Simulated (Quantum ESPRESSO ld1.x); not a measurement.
The numbers below are computed, except where a source is named.
Species: the americium ion Am75+. Configuration: [Ar] 3d2. Level of theory: scalar-relativistic Kohn-Sham, LDA (Slater exchange, VWN5 correlation), spin-polarised, spherical densities, point nucleus; open shells are filled with parallel spins first (ld1.x of Quantum ESPRESSO 7.5).

Normalised radial functions P(r) = r R(r), r in bohr:

r	3s down	3d up
0.0009029	0.6208	0.0001
0.001121	0.7061	0.0002
0.00138	0.7942	0.0003
0.001712	0.8897	0.0006
0.002125	0.9857	0.0010
0.002638	1.0765	0.0018
0.003247	1.1513	0.0030
0.00403	1.2044	0.0053
0.005002	1.2175	0.0094
0.006208	1.1714	0.0164
0.007705	1.0445	0.0286
0.009487	0.8258	0.0485
0.01177	0.4829	0.0831
0.01461	0.0206	0.1404
0.01814	-0.5359	0.2331
0.02233	-1.0992	0.3718
0.02771	-1.6005	0.5873
0.03439	-1.8578	0.8955
0.04269	-1.6997	1.3067
0.05256	-1.0496	1.7861
0.06523	0.1031	2.3139
0.08095	1.4811	2.7611
0.1005	2.6326	2.9771
0.1237	3.1098	2.8456
0.1535	2.7913	2.3363
0.1905	1.9051	1.5883
0.2365	0.9637	0.8544
0.2912	0.3599	0.3575
0.3614	0.0861	0.1017
0.4485	0.0124	0.0185

3s down: eigenvalue -11571.6 eV, 2 radial nodes at r = 0.0147, 0.0641 bohr, <r> = 0.134 bohr, 90 % of the charge inside 0.196 bohr. 3d up: eigenvalue -9547.7 eV, 0 radial nodes, <r> = 0.123 bohr, 90 % of the charge inside 0.187 bohr.

Time and hardware: the run behind this took 0.89 s (wall time) on one thread (processor not recorded).
